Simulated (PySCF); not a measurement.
# UHF on Po³⁺ (polonium, charge +3)

Configuration: [Xe] 4f14 5d10 6s2 6p1, 2P determinant. Calculation: PySCF 2.14, in aug-cc-pVQZ-PP with one added diffuse shell each of s, p, d, f, g type with ECP60MDF (8s8p6d4f3g, 117 functions); scalar relativity through the core potential.

```json
{"Total energy": "-234.877124 hartree", "One-electron energy": "-387.6458 hartree", "Hartree (Coulomb) energy": "169.1985 hartree", "Exchange energy": "-16.4298 hartree", "⟨S²⟩": "0.7552", "⟨L²⟩": "2.016", "Sum of ⟨r⟩": "25.42 bohr", "Sum of ⟨r²⟩": "37.85 bohr²", "Traceless quadrupole moment −½Σ⟨3z² − r²⟩ along its main axis": "-2.60 e·bohr²"}
```

| shell | electrons | mean orbital energy (eV) | spread (eV) | rms radius, mean of both spins (bohr) |
| --- | --- | --- | --- | --- |
| 5s α | 1 | -226.24 | 0 | 0.875 |
| 5s β | 1 | -226.01 | 0 | 0.875 |
| 5p α | 3 | -156.44 | 0.224 | 0.990 |
| 5p β | 3 | -156.25 | 0.784 | 0.990 |
| 5d α | 5 | -71.585 | 0.516 | 1.24 |
| 5d β | 5 | -71.367 | 0.908 | 1.24 |
| 6s α | 1 | -48.535 | 0 | 2.08 |
| 6s β | 1 | -46.123 | 0 | 2.08 |
| 6p α | 1 | -34.539 | 0 | 2.52 |

Energies and moments cover only the electrons outside the core potential. Spin-orbit coupling, absent here, splits the open shell strongly.
